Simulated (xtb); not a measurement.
Cl$_{4}$Te, charge +2, triplet, geometry from GFN2-xTB of the parent state (a state made from the parent by changing its charge; the spin is typed, not shown lowest); xtb with GFN1-xTB.

Input for xtb:
```
$ xtb mol.xyz --gfn 1 --chrg 2 --uhf 2 --json

# file mol.xyz
5

Te    -0.00000000     0.00000000    -0.00000000
Cl     1.50529057    -1.91103356    -0.16539007
Cl     1.91460967     1.50159192     0.15746220
Cl    -1.50510087     1.91713111    -0.06769397
Cl    -1.91479936    -1.50768947     0.07562184
```

It wrote (shortened):

```
   ID    Z sym.   atoms
    1   52 Te     1
    2   17 Cl     2-5

           -------------------------------------------------
          |                Calculation Setup                |
           -------------------------------------------------

           -------------------------------------------------
          |                 G F N 1 - x T B                 |
           -------------------------------------------------

          ...................................................
          :                      SETUP                      :
          :.................................................:
          :  # basis functions                  50          :
          :  # atomic orbitals                  45          :
          :  # shells                           15          :
          :  # electrons                        32          :
          :  # halogen bonds                     0          :
          :  max. iterations                   250          :
          :  Hamiltonian                  GFN1-xTB          :
          :  restarted?                      false          :
          :  GBSA solvation                  false          :
          :  PC potential                    false          :
          :  electronic temp.          300.0000000     K    :
          :  accuracy                    1.0000000          :
          :  -> integral cutoff          0.2500000E+02      :
          :  -> integral neglect         0.1000000E-07      :
          :  -> SCF convergence          0.1000000E-05 Eh   :
          :  -> wf. convergence          0.2000000E-04 e    :
          :  Broyden damping             0.4000000          :
          :  net charge                          2          :
          :  unpaired electrons                  2          :
          ...................................................

 iter      E             dE          RMSdq      gap      omega  full diag
   1    -18.9671371 -0.189671E+02  0.109E+01    0.20       0.0  T
   2    -18.2588015  0.708336E+00  0.143E+01    3.17       1.0  T
   3    -19.3759338 -0.111713E+01  0.577E+00    0.86       1.0  T
   4    -19.2719245  0.104009E+00  0.730E+00    0.17       1.0  T
   5    -19.2459496  0.259749E-01  0.645E+00    1.15       1.0  T
   6    -19.5266117 -0.280662E+00  0.643E-01    0.21       1.0  T
   7    -19.5288334 -0.222166E-02  0.326E-02    0.26       1.4  T
   8    -19.5287567  0.766473E-04  0.119E-01    0.26       1.0  T
   9    -19.5288037 -0.469702E-04  0.827E-02    0.25       1.0  T
  10    -19.5288343 -0.306058E-04  0.246E-02    0.26       1.8  T
  11    -19.5288353 -0.983498E-06  0.209E-02    0.26       2.1  T
  12    -19.5288374 -0.212808E-05  0.799E-03    0.26       5.6  T
  13    -19.5288376 -0.200457E-06  0.527E-03    0.26       8.5  T
  14    -19.5288378 -0.143324E-06  0.151E-03    0.26      29.7  T
  15    -19.5288378 -0.122976E-07  0.287E-05    0.26    1557.0  T
  16    -19.5288378 -0.298073E-11  0.148E-05    0.26    3026.1  T

   *** convergence criteria satisfied after 16 iterations ***

 transition dipole moment (au) for excitation:          16          17
     X       Y       Z
   0.0000   0.0000  -0.0000  total (au/Debye):    0.000   0.000
 dE (eV)             :    0.775
 oscillator strength :  0.39920E-17

         :::::::::::::::::::::::::::::::::::::::::::::::::::::
         ::                     SUMMARY                     ::
         :::::::::::::::::::::::::::::::::::::::::::::::::::::
         :: total energy             -19.525427672993 Eh    ::
         :: gradient norm              0.026215670701 Eh/a0 ::
         :: HOMO-LUMO gap              0.260905314489 eV    ::
         ::.................................................::
         :: SCC energy               -19.528837789099 Eh    ::
         :: -> electrostatic           0.389582835008 Eh    ::
         :: repulsion energy           0.006905867952 Eh    ::
         :: dispersion energy         -0.003495751846 Eh    ::
[...]
      -------------------------------------------------------------
         1        2.0000           -1.6103300             -43.8193
       ...           ...                  ...                  ...
         5        2.0000           -1.3063601             -35.5479
         6        2.0000           -0.9252886             -25.1784
         7        2.0000           -0.9252886             -25.1784
         8        2.0000           -0.8849112             -24.0797
         9        2.0000           -0.8478354             -23.0708
        10        2.0000           -0.8364005             -22.7596
        11        2.0000           -0.8364005             -22.7596
        12        1.9992           -0.8318292             -22.6352
        13        1.9931           -0.8298265             -22.5807
        14        1.9627           -0.8281896             -22.5362
        15        1.9627           -0.8281896             -22.5362
        16        1.0824           -0.8228122             -22.3899
        17        0.9936           -0.7943443             -21.6152 (HOMO)
        18        0.0064           -0.7847562             -21.3543 (LUMO)
        19                         -0.6191218             -16.8472
        20                         -0.6191218             -16.8472
        21                         -0.4560062             -12.4086
        22                         -0.4560062             -12.4086
        23                         -0.4552270             -12.3874
        24                         -0.4519040             -12.2969
        25                         -0.4515231             -12.2866
        26                         -0.4513296             -12.2813
        27                         -0.4513296             -12.2813
        28                         -0.4497907             -12.2394
       ...                                ...                  ...
        45                          0.4250816              11.5671
      -------------------------------------------------------------
                  HL-Gap            0.0095881 Eh            0.2609 eV
             Fermi-level           -0.8073262 Eh          -21.9685 eV

  Mulliken/CM5 charges         n(s)   n(p)   n(d)
     1Te    0.35633  0.41140   2.010  3.050  0.584
     2Cl    0.41092  0.39715   1.966  4.625 -0.002
     3Cl    0.41092  0.39715   1.966  4.625 -0.002
     4Cl    0.41092  0.39715   1.966  4.625 -0.002
     5Cl    0.41092  0.39715   1.966  4.625 -0.002

Wiberg/Mayer (AO) data.
largest (>0.10) Wiberg bond orders for each atom

 ---------------------------------------------------------------------------
     #   Z sym  total        # sym  WBO       # sym  WBO       # sym  WBO
 ---------------------------------------------------------------------------
     1  52 Te   4.024 --     5 Cl   1.006     4 Cl   1.006     3 Cl   1.006
                             2 Cl   1.006
     2  17 Cl   1.841 --     1 Te   1.006     3 Cl   0.294     5 Cl   0.294
                             4 Cl   0.247
     3  17 Cl   1.841 --     1 Te   1.006     2 Cl   0.294     4 Cl   0.294
                             5 Cl   0.247
     4  17 Cl   1.841 --     1 Te   1.006     3 Cl   0.294     5 Cl   0.294
                             2 Cl   0.247
     5  17 Cl   1.841 --     1 Te   1.006     2 Cl   0.294     4 Cl   0.294
                             3 Cl   0.247
 ---------------------------------------------------------------------------

Topologies differ in total number of bonds
Writing topology from bond orders to xtbtopo.mol

 dipole moment from electron density (au)
     X       Y       Z
   0.0000  -0.0000   0.0000  total (Debye):    0.000

           -------------------------------------------------
          | TOTAL ENERGY              -19.525427672993 Eh   |
          | GRADIENT NORM               0.026215670701 Eh/α |
          | HOMO-LUMO GAP               0.260905314489 eV   |
           -------------------------------------------------

normal termination of xtb
```
